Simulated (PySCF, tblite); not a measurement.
Species: C4H6Se.
Atom-mapped SMILES: `[CH:1]#[C:2][CH2:3][CH2:4][SeH:5]` (hydrogens: H6 on C1; H7, H8 on C3; H9, H10 on C4; H11 on Se5)

Computed with GFN2-xTB (tblite), gas phase: nudged elastic band of 9 images (0 to 8), spring 0.2 eV/Å², climbing image at the end, force threshold 0.05 eV/Å. No saddle search or frequency run followed, so the top image need not be a first-order saddle, and its height can exceed the method's true barrier by a kcal/mol or more.

Path: rotation about C3–C4 (propargylic carbon, sp3 carbon bound to selenium), followed by the dihedral C2–C3–C4–Se5.

Image 0 (start, dihedral 67°):
```
atom  x, y, z in Å
C1      1.479    1.693   -0.087
C2      1.024    0.603   -0.284
C3      0.428   -0.701   -0.488
C4     -0.739   -0.941    0.464
Se5    -2.283    0.239    0.099
H6      1.903    2.640    0.067
H7      0.089   -0.780   -1.525
H8      1.189   -1.470   -0.316
H9     -0.445   -0.781    1.502
H10    -1.128   -1.955    0.352
H11    -1.512    1.457    0.190
```

Image 8 (end, +0.001 eV, dihedral -177°):
```
atom  x, y, z in Å
C1      2.384    1.067    0.226
C2      1.379    0.554   -0.172
C3      0.149   -0.073   -0.611
C4     -0.712   -0.426    0.597
Se5    -2.375   -1.360    0.087
H6      3.273    1.517    0.553
H7     -0.391    0.613   -1.271
H8      0.386   -0.978   -1.178
H9     -0.989    0.463    1.166
H10    -0.190   -1.120    1.259
H11    -2.910   -0.255   -0.681
```

Question: What do the inner images look like?

Answer: 
Image 1: +0.018 eV, dihedral 80°
```
atom  x, y, z in Å
C1      1.601    1.649   -0.024
C2      1.057    0.612   -0.272
C3      0.392   -0.650   -0.519
C4     -0.715   -0.906    0.498
Se5    -2.386    0.068    0.087
H6      2.098    2.552    0.173
H7     -0.018   -0.656   -1.534
H8      1.133   -1.453   -0.446
H9     -0.404   -0.617    1.504
H10    -1.005   -1.958    0.505
H11    -1.748    1.361    0.001
```

Image 2: +0.057 eV, dihedral 94°
```
atom  x, y, z in Å
C1      1.737    1.594    0.030
C2      1.110    0.615   -0.254
C3      0.360   -0.589   -0.543
C4     -0.698   -0.859    0.528
Se5    -2.479   -0.126    0.078
H6      2.301    2.449    0.258
H7     -0.106   -0.502   -1.529
H8      1.061   -1.429   -0.575
H9     -0.403   -0.439    1.491
H10    -0.873   -1.930    0.650
H11    -2.004    1.218   -0.160
```

Image 3: +0.095 eV, dihedral 109°
```
atom  x, y, z in Å
C1      1.870    1.530    0.077
C2      1.172    0.608   -0.231
C3      0.329   -0.522   -0.561
C4     -0.688   -0.804    0.552
Se5    -2.547   -0.334    0.066
H6      2.494    2.335    0.327
H7     -0.179   -0.326   -1.510
H8      0.969   -1.397   -0.704
H9     -0.440   -0.254    1.461
H10    -0.737   -1.868    0.790
H11    -2.240    1.034   -0.294
```

Image 4 (top): +0.109 eV, dihedral 124°
```
atom  x, y, z in Å
C1      1.994    1.457    0.117
C2      1.235    0.590   -0.206
C3      0.298   -0.451   -0.575
C4     -0.682   -0.742    0.570
Se5    -2.582   -0.548    0.055
H6      2.674    2.210    0.383
H7     -0.238   -0.134   -1.475
H8      0.859   -1.353   -0.827
H9     -0.509   -0.073    1.416
H10    -0.601   -1.773    0.920
H11    -2.442    0.819   -0.405
```

Image 5: +0.091 eV, dihedral 139°
```
atom  x, y, z in Å
C1      2.108    1.375    0.151
C2      1.290    0.569   -0.184
C3      0.263   -0.371   -0.584
C4     -0.681   -0.674    0.586
Se5    -2.582   -0.764    0.047
H6      2.842    2.071    0.429
H7     -0.289    0.064   -1.423
H8      0.735   -1.290   -0.939
H9     -0.605    0.092    1.360
H10    -0.473   -1.647    1.034
H11    -2.604    0.578   -0.503
```

Image 6: +0.052 eV, dihedral 154°
```
atom  x, y, z in Å
C1      2.213    1.284    0.178
C2      1.332    0.553   -0.170
C3      0.224   -0.280   -0.588
C4     -0.685   -0.599    0.599
Se5    -2.547   -0.973    0.049
H6      3.003    1.911    0.466
H7     -0.336    0.258   -1.361
H8      0.607   -1.202   -1.032
H9     -0.718    0.234    1.303
H10    -0.359   -1.497    1.127
H11    -2.728    0.313   -0.596
```

Image 7: +0.016 eV, dihedral 168°
```
atom  x, y, z in Å
C1      2.308    1.182    0.197
C2      1.358    0.551   -0.164
C3      0.180   -0.176   -0.590
C4     -0.697   -0.519    0.611
Se5    -2.481   -1.169    0.064
H6      3.155    1.725    0.493
H7     -0.378    0.447   -1.298
H8      0.482   -1.090   -1.108
H9     -0.846    0.352    1.252
H10    -0.265   -1.329    1.203
H11    -2.811    0.027   -0.687
```

The largest changes of bonds and angles from start to top: C3–C4 1.525 → 1.535 Å, Se5–H11 1.444 → 1.449 Å, C3–H8 1.095 → 1.092 Å, C4–C3–H8 108.8 → 110.1°, C1–C2–C3 177.7 → 178.8°, C3–C4–H10 110.8 → 111.7°. GFN2-xTB torsional profiles can miss by a kcal/mol or more and can put conformers in the wrong order.

Question: What do single points at PBE0/pcSseg-1 (PySCF, no dispersion term) give on some images?

Answer: 
| image | GFN2-xTB E (eV) | DFT E (eV) | HOMO (eV) | LUMO (eV) | dipole (D) |
| --- | --- | --- | --- | --- | --- |
| 0 | 0.000 | 0.000 | -6.50 | 0.29 | 1.40 |
| 2 | 0.057 | 0.080 | -6.56 | 0.13 | 1.21 |
| 4 | 0.109 | 0.161 | -6.61 | -0.03 | 0.94 |
| 6 | 0.052 | 0.076 | -6.64 | -0.10 | 0.88 |
| 8 | 0.001 | -0.002 | -6.66 | -0.05 | 0.95 |

Energies count from image 0 at each level. At the GFN2-xTB top the DFT energy is 3.7 kcal/mol against 2.5; the geometries weren't optimised at the DFT level.

The cost below is that of the whole band run. Time: 2.4 s wall; peak memory 0.18 GiB. Hardware: one thread of an Arm Neoverse V1, no GPU, on a shared host.
